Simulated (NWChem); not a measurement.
Isomers of C4H3NO, each optimised at PBE0/def2-SVP with NWChem, gas phase unless a solvent is named. Flexible species stand in one conformer each, which need not be the lowest.  Relative energies count from the lowest isomer at each level and are electronic, without zero-point energy, on those geometries. Shieldings are non-relativistic GIAO values without spin-orbit effects.

A: O1C(C#N)=CC1
B: C#C/C=N/C=O
C: O=C1C=CC=N1

```json
[
 {"quantity": "relative energy, B3LYP/def2-TZVP (kcal/mol)", "A": "28.5", "B": "29.6", "C": "0.0"},
 {"quantity": "relative energy, CAM-B3LYP/def2-TZVP (kcal/mol)", "A": "29.3", "B": "32.6", "C": "0.0"},
 {"quantity": "orbital gap (eV), PBE0/def2-SVP", "A": "5.90", "B": "5.28", "C": "4.60"},
 {"quantity": "SMD solvation free energy in toluene, PBE0/def2-SVP (kcal/mol)", "A": "-4.5", "B": "-4.5", "C": "-6.3"},
 {"quantity": "15N shift against ammonia, PBE0/pcSseg-1 (ppm)", "A": "326.5", "B": "424.6", "C": "349.9"}
]
```
